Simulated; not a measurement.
Calculated with an electronic-structure code (gas phase, PBE0-D4/def2-TZVP geometries, no zero-point term in ΔE). CCSD(T)/CBS adds triple-zeta CCSD(T) − MP2 to the extrapolated MP2 energy (def2 sets, frozen cores). Functionals use def2-TZVPP. B3LYP here is the variant with VWN-RPA as its local correlation; programs differ in this. For Sc outer-core shells are correlated without core-valence functions, which leaves a few kJ/mol of doubt a bond. Scalar relativity is left out up to krypton. One conformer a species, not always the lowest.

Consider the ligand exchange at the Si–C bond: `BC([SiH3])BCl` + `[NH2][Sc]([OH])[O][SiH3]` → `[NH2][Sc]([O][SiH3])[O][SiH3]` + `BCBCl`.

```
             level  ΔE (kJ/mol)  difference from CCSD(T)/CBS
            PBE-D4        -65.3                         18.5
         r2SCAN-D4        -79.6                          4.2
          B3LYP-D4        -88.0                         -4.2
           ωB97X-V        -84.2                         -0.4
            B2PLYP        -91.8                         -8.0
               PBE        -69.5                         14.3
            r2SCAN        -80.3                          3.5
              PBE0        -75.6                          8.2
             B3LYP        -95.0                        -11.2
    MP2/def2-TZVPP        -81.0                          2.8
SCS-MP2/def2-TZVPP        -90.8                         -7.0
   CCSD/def2-TZVPP        -90.0                         -6.2
CCSD(T)/def2-TZVPP        -84.0                         -0.2
      HF/CBS(def2)       -126.4                        -42.6
     MP2/CBS(def2)        -80.7                          3.1
    CCSD/CBS(def2)        -89.7                         -5.9
       CCSD(T)/CBS        -83.8                            0
```

Largest T1 diagnostic among the species: 0.015.

The D4 term adds +7.0 kJ/mol with B3LYP and +3.6 kJ/mol with PBE0; it sums over pairs of atoms, weighted by their polarisabilities, and B3LYP, whose exchange is more repulsive, gets the larger term. From PBE to PBE0 (25 % exact exchange), in def2-TZVPP and without D4, ΔE moves by −6.1 kJ/mol. In def2-TZVPP, CCSD(T) changes the Hartree–Fock value by +39.9 kJ/mol (the triples alone add +6.0 kJ/mol) and MP2 changes it by +42.9 kJ/mol.

CCSD(T)/CBS has its own doubt, a few kJ/mol and more with outer-core shells, so smaller differences from it don't rank the levels.

Wall-clock times of runs on species here (9 to 14 atoms): PBE-D4/def2-TZVPP single point (4 runs), 2.7 to 9.5 s each on 2 to 4 threads, plus one NVIDIA H100 GPU for 2 of the runs; B3LYP-D4/def2-TZVPP single point (4 runs), 2.1 to 7.5 s each on 2 to 4 threads, plus one NVIDIA H100 GPU for 2 of the runs; PBE0-D4/def2-TZVP relaxation (4 runs), 34 to 60 s each on 2 to 4 threads, plus one NVIDIA H100 GPU for 2 of the runs; PBE0-D4/def2-TZVP vibrational analysis (3 runs), 63 s to 2.5 min each on 2 threads, plus one NVIDIA H100 GPU for 2 of the runs. They ran on AMD EPYC 7R13 or Arm Neoverse V1. The hosts and some GPUs were shared, and the program was a development build.
